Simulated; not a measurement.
Dissociation curve of OH (cation, charge +1), singlet (an excited spin state: the ground state is a triplet).

Level of theory: CCSD(T) on RHF/cc-pVTZ, frozen core.

The batch members p0 to p11 hold the bond at 0.70, 0.76, 0.81, 0.85, 0.89, 0.92, 0.96, 0.97, 1.00, 1.05, 1.09, 1.16 Å.

Input:

Input:
```yaml
# input.yaml
basis:
  gaussian: { orbitals: cc-pvtz }
correlation:
  method: ccsd_t
  electrons: outside_noble_gas
scf:
  omitted_lower_state_checks: [cluster_reference, increment]
batch:
  members: [p0.yaml, p1.yaml, p2.yaml, p3.yaml, p4.yaml, p5.yaml, p6.yaml, p7.yaml, p8.yaml, p9.yaml, p10.yaml, p11.yaml]

# p6.yaml, one of the 12 members of this batch
crystal:
  periodic: [false, false, false]
  atoms:
    - { symbol: O, position_ang: [0.0, 0.0, 0.0] }
    - { symbol: H, position_ang: [0.0, 0.0, 0.96] }
total_charge: 1
magnetization:
  spin_polarized: false
```

Lines of the output on each member:

```
Member 6: Total energy: -2042.83086291 eV, -75.0726495314 hartree
Member 6: Checks for a lower state left out: cluster_reference, increment
Member 0: Total energy: -2038.48748322 eV, -74.9130332720 hartree
Member 0: Checks for a lower state left out: cluster_reference, increment
Member 2: Total energy: -2041.50051113 eV, -75.0237600051 hartree
Member 2: Checks for a lower state left out: cluster_reference, increment
Member 5: Total energy: -2042.66305894 eV, -75.0664828495 hartree
Member 5: Checks for a lower state left out: cluster_reference, increment
Member 1: Total energy: -2040.44608690 eV, -74.9850106296 hartree
Member 1: Checks for a lower state left out: cluster_reference, increment
Member 4: Total energy: -2042.46356235 eV, -75.0591514848 hartree
Member 4: Checks for a lower state left out: cluster_reference, increment
Member 3: Total energy: -2042.07275209 eV, -75.0447894727 hartree
Member 3: Checks for a lower state left out: cluster_reference, increment
Member 7: Total energy: -2042.85812960 eV, -75.0736515637 hartree
Member 7: Checks for a lower state left out: cluster_reference, increment
Member 8: Total energy: -2042.91032811 eV, -75.0755698237 hartree
Member 8: Checks for a lower state left out: cluster_reference, increment
Member 10: Total energy: -2042.86545110 eV, -75.0739206240 hartree
Member 10: Checks for a lower state left out: cluster_reference, increment
Member 11: Total energy: -2042.69433161 eV, -75.0676320986 hartree
Member 11: Checks for a lower state left out: cluster_reference, increment
Member 9: Total energy: -2042.91633050 eV, -75.0757904075 hartree
Member 9: Checks for a lower state left out: cluster_reference, increment
```
